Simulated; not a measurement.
Reaction (ligand exchange at the Si–Te bond): `C[SiH2][Te]B(O)O` + `CC(=O)O` → `C[SiH2]OC(C)=O` + `OB(O)[TeH]`

Isolated molecules relaxed with PBE0-D4/def2-TZVP; ΔE leaves out vibrations. CCSD(T)/CBS is the MP2 limit (def2-TZVPP, def2-QZVPP) plus CCSD(T) − MP2 in def2-TZVPP, frozen cores. Elements past krypton have def2 core potentials. For Te outer-core shells are correlated without core-valence functions, which leaves a few kJ/mol of doubt a bond. One conformer a species, not always the lowest.

```
           species  CCSD(T)/CBS(def2) energy (Eh)
`C[SiH2][Te]B(O)O`                     -774.37646
         `CC(=O)O`                     -228.87529
  `C[SiH2]OC(C)=O`                     -558.46545
      `OB(O)[TeH]`                     -444.79193
```

Task: Work out ΔE.

Result: ΔE = (-558.46545) + (-444.79193) − (-774.37646) − (-228.87529) = -0.00563 Eh = -14.8 kJ/mol.

Largest T1 diagnostic among the species: 0.015.

In def2-TZVPP, CCSD(T) changes the Hartree–Fock value by +12.2 kJ/mol (the triples alone add +2.4 kJ/mol) and MP2 changes it by +20.2 kJ/mol. The D4 term adds +4.2 kJ/mol with B3LYP and +2.3 kJ/mol with PBE0; it sums over pairs of atoms, weighted by their polarisabilities, and B3LYP, whose exchange is more repulsive, gets the larger term.

B3LYP here is the variant with VWN-RPA as its local correlation; programs differ in this.

Wall-clock times of runs on species here (7 to 14 atoms): PBE0-D4/def2-TZVPP single point (4 runs), 1.1 to 3.5 s each on 2 threads, plus one NVIDIA H100 GPU for 2 of the runs; PBE0-D4/def2-TZVP vibrational analysis (2 runs), 43 to 92 s each on 2 threads. The processor was AMD EPYC 7R13 (where recorded). Some hosts and some GPUs were shared, so the times are rough. The program was a development build.
